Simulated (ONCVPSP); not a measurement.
Before and after: ONCV potential for Np

* Element: Np
* Generator: ONCVPSP 4.0.1
* Type: optimised norm-conserving Vanderbilt (ONCV)
* Functional: PBE
* Relativity: fully relativistic
* Frozen core: [Xe] 4f14 5d10
* Valence charge: 15
* Reference configuration: 5f4 6s2 6p6 6d1.5 7s1.5
* Partial waves: 6s+7s: rc 2.65 bohr, ncon 4, nbas 7, qcut 5.6 1/bohr, 2 projectors; 6p: rc 2.00 bohr, ncon 3, nbas 6, qcut 3.9 1/bohr, 2 projectors, debl 2.4 Ha; 6d: rc 4.00 bohr, ncon 4, nbas 8, qcut 3.8 1/bohr, 2 projectors, debl 0.4 Ha; 5f: rc 1.90 bohr, ncon 4, nbas 9, qcut 7.3 1/bohr, 2 projectors, debl 1.9 Ha
* Local potential: polynomial inside 1.70 bohr (lpopt 5, dvloc0 2 Ha)
* Core correction: Teter function, fcfact 2, rcfact 1.45

Open shells are filled in proportion to 2j + 1.

All-electron outer shells of the reference configuration (PBE, scalar-relativistic, ld1.x):

```
shell  level (eV)  outermost node (bohr)  outermost maximum (bohr)
   5d     -104.23                   0.42                      0.78
   6s      -49.50                   0.76                      1.32
   6p      -23.58                   0.87                      1.58
   7s       -4.14                   1.71                      3.42
   5f       -3.85                   0.43                      1.02
   6d       -2.03                   1.05                      2.38
```

Change: s: qcut 4.7; p: qcut 3.3; d: qcut 3.2; f: qcut 6.2.

Cutoffs: the cutoffs (Ha) at which the residual kinetic energy of the hardest occupied pseudo-wave falls to 1 and 0.1 mHa per electron; they do not see the model core or the augmentation charge, which bear on the density cutoff. Errors are all-electron minus pseudo energies relative to the spin-unpolarised reference configuration.

**Question.** What does the change do?

**Answer.** The potential gets harder (27 Ha and 87 Ha → 89 Ha and 104 Ha); the bound ghost in d disappears; of the 4 tests that both files solve, the error grows in 2 and shrinks in 1 by more than 15 % and 0.3 meV (median size 0.9 → 1.6 meV).

```csv
quantity,base,changed
"cutoff, loose",27 Ha,89 Ha
"cutoff, tight",87 Ha,104 Ha
loose cutoff by channel,"s 8.7 Ha, p 17 Ha, d 4.6 Ha, f 27 Ha","s 7.0 Ha, p 24 Ha, d 3.9 Ha, f 89 Ha"
bound ghosts,d5/2,none
GHOST(+) flags under 300 eV,s at 78.5 eV,s at 60.7 eV
"error for 5f4 6s2 6p6 6d1 7s2, meV [ΔE -1.03 eV]",-0.9,+0.2
"error for 5f4 6s2 6p6 6d1 7s1, meV [ΔE 5.79 eV]",+0.8,+2.3
"error for 5f4 6s2 6p6 6d1 7s0, meV [ΔE 18.05 eV]",-0.4,-1.0
"error for 5f4 6s2 6p6 6d2 7s0, meV [ΔE 7.44 eV]",-6.3,-6.7
s: phases at 2.69 bohr within 0.05 rad from the reference energy up to (Ha; the scan ends near 5),2.4,2.0
p3/2: phases at 2.03 bohr within 0.05 rad from the reference energy up to (Ha; the scan ends near 5),3.2,3.2
p1/2: phases at 2.03 bohr within 0.05 rad from the reference energy up to (Ha; the scan ends near 5),to the end of the scan,to the end of the scan
d5/2: phases at 4.07 bohr within 0.05 rad from the reference energy up to (Ha; the scan ends near 5),2.1,2.3
d3/2: phases at 4.07 bohr within 0.05 rad from the reference energy up to (Ha; the scan ends near 5),2.0,2.0
f7/2: phases at 1.93 bohr within 0.05 rad from the reference energy up to (Ha; the scan ends near 5),to the end of the scan,to the end of the scan
f5/2: phases at 1.93 bohr within 0.05 rad from the reference energy up to (Ha; the scan ends near 5),to the end of the scan,to the end of the scan
"rms error of d²Exc/dni dnj with the model core, mHa",3.91,3.90
```

 A true bound ghost makes a file unfit for plane-wave use even where its test errors are small: the radial tests pick states by their node count and pass the ghost by.

The phases are scanned on a grid, which can step over a narrow ghost, so a range of agreement may be shorter than given.

Timing: of two timed runs behind this, the shorter needed 9.6 s of wall time and the longer 10 s, on one thread (processor not recorded).
